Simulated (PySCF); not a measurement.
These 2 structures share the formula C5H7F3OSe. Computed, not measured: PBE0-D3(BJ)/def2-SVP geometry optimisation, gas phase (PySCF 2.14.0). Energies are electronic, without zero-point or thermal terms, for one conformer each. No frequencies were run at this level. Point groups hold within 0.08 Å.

**Question.** Order them by energy at this level, lowest first, and give relative energies in kcal/mol.
A. `[CH2:1]=[CH:2][CH2:3][Se@:4](=[O:5])[CH2:6][C:7]([F:8])([F:9])[F:10]` with C1–C2–C3–Se4 89°, C2–C3–Se4–O5 166°, C3–Se4–C6–C7 169°
B. `[F:1][C:2]([F:3])([F:4])[O:5][C@H:6]1[CH2:7][CH2:8][Se:9][CH2:10]1` with C2–O5–C6–C7 148°, O5–C6–C7–C8 174°, C6–C7–C8–Se9 -37°, C7–C8–Se9–C10 11°, C8–Se9–C10–C6 16°

**Answer.** B (0.0), A (68.8).

As drawn, the higher has a C=C bond outside aromatic rings, which the lower lacks.

```json
{"SMILES": "FC(F)(F)O[C@H]1CC[Se]C1", "E (Eh)": "-2969.49837", "E rel (kcal/mol)": "0.0", "dipole (D)": "1.69", "point group": "C1", "A, B, C (MHz)": "2457, 418.8, 389.1"}
{"SMILES": "C=CC[Se@](=O)CC(F)(F)F", "E (Eh)": "-2969.38876", "E rel (kcal/mol)": "68.8", "dipole (D)": "5.03", "point group": "C1", "A, B, C (MHz)": "1603, 604.5, 505.4"}
```

Of two timed runs behind this (PBE0-D3(BJ)/def2-SVP geometry optimisation; inputs of 17 atoms), the shorter took 3.7 min of wall time and the longer 4.8 min, on one thread of AMD EPYC 7R43 (where recorded). Some hosts were shared with other jobs.
